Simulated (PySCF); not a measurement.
## Gas-phase acidity (ΔG): calculation against experiment

Calculations with PySCF, energy level // structure level as listed; thermal terms at 298.15 K and 1 bar from unscaled harmonic frequencies at the structure level, or from GFN2-xTB where marked †. The prefix ma- adds diffuse s and p functions on all atoms but H.

| molecule | level | computed / kJ/mol | measured / kJ/mol | difference |
| --- | --- | --- | --- | --- |
| `C=C(C)c1ccccc1` (C9H10) | ωB97X-D3(BJ)/ma-def2-SVP // PBE0-D3(BJ)/ma-def2-SVP† | 1584 | 1586 | -2 |
| styrene, `C=Cc1ccccc1` (C8H8) | PBE0-D3(BJ)/ma-def2-SVP // GFN2-xTB† | 1607 | 1604 | 3 |
| cyclopentane, `C1CCCC1` (C5H10) | ωB97X-D3(BJ)/ma-def2-SVP // PBE0-D3(BJ)/def2-SVP | 1720 | 1710 | 10 |

Measured values: NIST Chemistry WebBook, evaluated or the median of agreeing entries. Evaluated proton affinities, basicities and acidities carry uncertainties of about 8 kJ/mol, some more.

What do calculation (ωB97X-D3(BJ)/ma-def2-SVP // PBE0-D3(BJ)/ma-def2-SVP†) and experiment give for `COc1ccc(F)cc1` (C7H7FO)?

Computed 1597 kJ/mol, measured 1586 kJ/mol.

Run times: 4 timed runs behind this (inputs of 15 to 19 atoms) took 5.7 to 18 min of wall time each, on one thread of various AMD EPYC, Arm Neoverse and Intel Xeon processors. The hosts were shared with other jobs, which can slow a run.
